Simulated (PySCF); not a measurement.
Isomers of C6H10NPS.

All values: PBE0/pcSseg-1 (PySCF) at GFN2-xTB geometries, gas phase, one conformer each.

**Question.** Rank by HOMO–LUMO gap, lowest first.
A. `[CH3:1][P:2]([CH3:3])(=[NH:4])[c:5]1[cH:6][cH:7][s:8][cH:9]1` with C1–P2–C5–C6 176°
B. `CC1=CP=C(N(C)C)S1`
C. `p1c(C)sc(c1)N(C)C`

**Answer.** C (4.72 eV), B (4.88 eV), A (5.46 eV).

**Question.** Rank by HOMO energy, lowest first.
A. `Cc1cpc(N(C)C)s1`
B. `CC1=PC=C(N(C)C)S1`
C. `CC1=C(N(C)C)P=CS1`
D. `[CH3:1][P:2]([CH3:3])(=[NH:4])[c:5]1[cH:6][cH:7][s:8][cH:9]1` with C1–P2–C5–C6 176°

**Answer.** D (-6.25 eV), C (-5.97 eV), B (-5.50 eV), A (-5.31 eV).

**Question.** Rank by LUMO energy, highest first.
A. `Cc1pcsc1N(C)C`
B. `Cc1cpc(N(C)C)s1`
C. `s1c(cpc1C)N(C)C`

**Answer.** B (-0.43 eV), C (-0.78 eV), A (-1.05 eV).

All values together:

| SMILES | μ (D) | HOMO (eV) | LUMO (eV) | lowest IAO charge (e) | highest IAO charge (e) | lowest Hirshfeld charge (e) | highest Hirshfeld charge (e) |
| --- | --- | --- | --- | --- | --- | --- | --- |
| Cc1scpc1N(C)C | 1.63 | -5.97 | -1.17 | -0.573 (C) | +0.366 (S) | -0.151 (C) | +0.111 (S) |
| Cc1cpc(N(C)C)s1 | 2.38 | -5.31 | -0.43 | -0.424 (C) | +0.271 (S) | -0.141 (C) | +0.087 (S) |
| CP(C)(=N)c1ccsc1 | 2.86 | -6.25 | -0.79 | -1.005 (N) | +1.380 (P) | -0.422 (N) | +0.404 (P) |
| Cc1pcc(N(C)C)s1 | 3.03 | -5.50 | -0.78 | -0.480 (C) | +0.326 (P) | -0.178 (C) | +0.097 (S) |
| Cc1pcsc1N(C)C | 2.64 | -6.05 | -1.05 | -0.579 (C) | +0.324 (P) | -0.155 (C) | +0.099 (S) |

Conformers: `[CH3:1][P:2]([CH3:3])(=[NH:4])[c:5]1[cH:6][cH:7][s:8][cH:9]1` with C1–P2–C5–C6 176°.

Run times: 5 timed runs behind this (PBE0/pcSseg-1 NMR shielding; inputs of 19 atoms) took 34 to 78 s of wall time each (median 63 s), on one thread of Arm Neoverse V1 or Arm Neoverse V2 (where recorded). Some hosts were shared with other jobs, which can slow a run.
